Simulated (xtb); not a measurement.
BiI$_{3}$ (SMILES [I][Bi]([I])[I]), singlet, from a rough starting geometry (GFN-xTB shapes and energies of metal compounds can be far from the true ones).

Input for xtb:
```
$ xtb mol.xyz --gfn 2 --opt vtight --json

# file mol.xyz
4

Bi     0.01885528     0.00942444     1.04648647
I      0.42893911    -2.31770504    -0.36841019
I      1.88029894     1.57525220    -0.31271789
I     -2.26189260     0.86300716    -0.33943187
```

### Question
Predict the total energy at the end of the optimisation from GFN2-xTB (xtb).

### Answer
-13.988619 Ha

### Question
Give the HOMO-LUMO gap at the level GFN2-xTB.

### Answer
5.11 eV
